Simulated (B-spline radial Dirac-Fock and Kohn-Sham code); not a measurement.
Binding energies of Pb⁴⁺

System: lead as Pb⁴⁺, [Xe] 4f14 5d10, inside a Watson sphere of charge -4 and radius 1.8 Å (a model of the Madelung potential; inside it an electron's potential energy is raised by 32.0 eV); nuclear rms radius 5.5012 fm (A = 208).

Input file task.json (cfg lists n, l and occupation; rrms is the nuclear radius in fm):

```json
{"items": [{
  "Z": 82,
  "q": 4,
  "cfg": [[1, 0, 2], [2, 0, 2], [2, 1, 6], [3, 0, 2], [3, 1, 6], [3, 2, 10], [4, 0, 2], [4, 1, 6], [4, 2, 10], [4, 3, 14], [5, 0, 2], [5, 1, 6], [5, 2, 10]],
  "A": 208,
  "rrms": 5.5012,
  "watson": [-4, 1.8],
  "do": ["binding"]
}]}
```

Launch: `python xray_run.py task.json out`

Calculated with a radial atomic solver, using multi-electron Dirac-Fock with separately optimised hole states, Breit and Lamb-shift corrections added in first order. No correlation. Energies are counted from the vacuum level.

All terms are in eV, carry their sign (relaxation lowers the binding energy) and add up to the binding energy; ⟨r⟩ is the mean radius of the orbital in the initial state.

```tsv
subshell	−ε (Koopmans)	relaxation	Gaunt	retardation	self-energy	vacuum polarisation	binding energy	⟨r⟩ (bohr)
K	88606.8	-94.04	-356.53	33.49	-217.38	46.49	88018.8	0.016
L1	16006.4	-56.03	-40.75	3.00	-33.06	6.70	15886.2	0.067
L2	15342.6	-61.06	-69.68	7.18	-1.29	0.48	15218.2	0.055
L3	13149.6	-56.85	-46.41	10.36	-2.77	-0.22	13053.7	0.064
M1	3920.9	-30.97	-7.57	0.51	-7.70	1.53	3876.7	0.174
M2	3623.0	-32.26	-13.24	1.16	-0.48	0.12	3578.3	0.164
M3	3127.4	-29.94	-8.42	1.99	-0.72	-0.06	3090.3	0.181
M4	2643.6	-33.15	-5.80	0.54	0.52	-0.07	2605.6	0.157
M5	2539.1	-32.34	-3.97	0.58	0.24	-0.07	2503.5	0.162
N1	933.8	-12.71	-1.57	0.10	-1.95	0.39	918.1	0.384
N2	804.0	-12.69	-2.84	0.25	-0.10	0.03	788.7	0.386
N3	681.2	-11.37	-1.62	0.44	-0.15	-0.02	668.4	0.418
N4	469.6	-11.29	-0.80	0.06	0.13	-0.02	457.7	0.423
N5	446.4	-10.87	-0.39	0.07	0.07	-0.02	435.2	0.434
N6	170.6	-10.87	0.20	-0.07	0.10	-0.01	160.0	0.449
N7	165.4	-10.64	0.37	-0.07	0.08	-0.01	155.1	0.455
O1	175.9	-3.02	-0.26	0.01	-0.40	0.08	172.3	0.866
O2	129.8	-2.67	-0.45	0.03	-0.01	0.01	126.7	0.923
O3	106.7	-2.15	-0.22	0.07	-0.02	0.00	104.4	1.006
O4	39.41	-1.44	-0.03	0.00	0.02	0.00	37.96	1.228
O5	36.55	-1.29	0.01	0.00	0.01	0.00	35.28	1.269
```

For the deepest level, K (1s), the Breit terms make up -0.367 % of the binding energy, QED -0.194 % and orbital relaxation -0.107 %.

Spin-orbit splittings: 2p 2164.5 eV, 3p 488.0 eV, 3d 102.1 eV, 4p 120.2 eV, 4d 22.43 eV, 4f 4.84 eV, 5p 22.31 eV, 5d 2.68 eV.
